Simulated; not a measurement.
Consider the redistribution: `F[C@@H]1[O][Ge@H]1[SiH3]` + `C[Se]BCl` → `[SiH3][Se]BCl` + `[CH3][Ge@H]1[O][C@@H]1F`.

Isolated molecules relaxed with PBE0-D4/def2-TZVP; ΔE leaves out vibrations. CCSD(T)/CBS is the MP2 limit (def2-TZVPP, def2-QZVPP) plus CCSD(T) − MP2 in def2-TZVPP, frozen cores. Functionals use def2-TZVPP. B3LYP here is the variant with VWN-RPA as its local correlation; programs differ in this. For Ge, Se outer-core shells are correlated without core-valence functions, which leaves a few kJ/mol of doubt a bond. Scalar relativity is left out up to krypton. Each species was taken in one conformer, which may not be the lowest.

`F[C@@H]1[O][Ge@H]1[SiH3]`:

Cartesian coordinates in Å:
```
F 2.068 -1.886 -1.333
C 0.903 -1.205 -1.168
O 0.974 0.113 -1.466
Ge 0.687 -0.072 0.389
Si -1.364 0.977 0.942
H 0.090 -1.779 -1.619
H 1.994 0.317 1.091
H -2.415 0.390 0.075
H -1.270 2.442 0.720
H -1.668 0.704 2.370
```

`C[Se]BCl`:

```xyz
8

C    -0.509    0.711   -1.059
Se   -0.813    0.423    0.846
B     0.583   -0.816    1.219
Cl    0.782   -1.432    2.840
H    -0.304    1.766   -1.224
H     0.340    0.109   -1.377
H    -1.403    0.415   -1.604
H     1.325   -1.177    0.359
```

`[SiH3][Se]BCl`:

```xyz
8

Si    0.799   -1.027   -0.586
Se   -0.126    1.018   -1.061
B    -0.951    1.249    0.659
Cl   -1.872    2.690    0.988
H    -0.265   -2.006   -0.260
H     1.524   -1.445   -1.809
H     1.742   -0.908    0.552
H    -0.851    0.429    1.518
```

`[CH3][Ge@H]1[O][C@@H]1F`:

```xyz
10

C     1.423    0.401   -0.849
Ge    0.047    0.397    0.514
O    -1.636    0.134   -0.250
C    -1.368   -0.899    0.602
F    -2.180   -0.948    1.695
H     1.334   -0.496   -1.460
H     2.412    0.427   -0.389
H     1.304    1.281   -1.483
H    -0.019    1.600    1.456
H    -1.318   -1.898    0.161
```

**Question.** Is it downhill or uphill in electronic energy at CCSD(T)/CBS, and by how much? (Best estimate.)

**Answer.** Computed: Downhill: ΔE = -17.2 kcal/mol.

**Question.** What do these levels give: r2SCAN-D4, ωB97X-V, ωB97M-V, PBE, r2SCAN, B3LYP, HF/def2-TZVPP, MP2/def2-TZVPP, SCS-MP2/def2-TZVPP, CCSD(T)/def2-TZVPP, HF/CBS(def2), CCSD/CBS(def2)? (Estimate.)

**Answer.** The program gave: r2SCAN-D4 -15.5, ωB97X-V -16.7, ωB97M-V -17.1, PBE -13.3, r2SCAN -15.5, B3LYP -14.7, HF/def2-TZVPP -19.2, MP2/def2-TZVPP -18.1, SCS-MP2/def2-TZVPP -17.5, CCSD(T)/def2-TZVPP -16.4, HF/CBS(def2) -19.3, CCSD/CBS(def2) -17.7 kcal/mol.

Largest T1 diagnostic among the species: 0.016.

In def2-TZVPP, CCSD(T) changes the Hartree–Fock value by +2.9 kcal/mol (the triples alone add +0.6 kcal/mol) and MP2 changes it by +1.2 kcal/mol. From PBE to PBE0 (25 % exact exchange), in def2-TZVPP and without D4, ΔE moves by −2.0 kcal/mol.

Wall-clock times of runs on species here (8 to 10 atoms): PBE0-D4/def2-TZVPP single point (4 runs), 2.4 to 3.7 s each; wB97X-V/def2-TZVPP single point (4 runs), 6 to 9.5 s each; B97M-V/def2-TZVPP single point (2 runs), 6.5 to 7 s each; MP2/def2-QZVPP single point (4 runs), 14 to 28 s each; PBE0-D4/def2-TZVP relaxation (4 runs), 36 to 76 s each; PBE0-D4/def2-TZVP vibrational analysis (2 runs), 91 s to 2 min each. They ran on 4 threads of various Arm Neoverse and Intel Xeon processors. The hosts were shared, so the times are rough. The program was a development build.
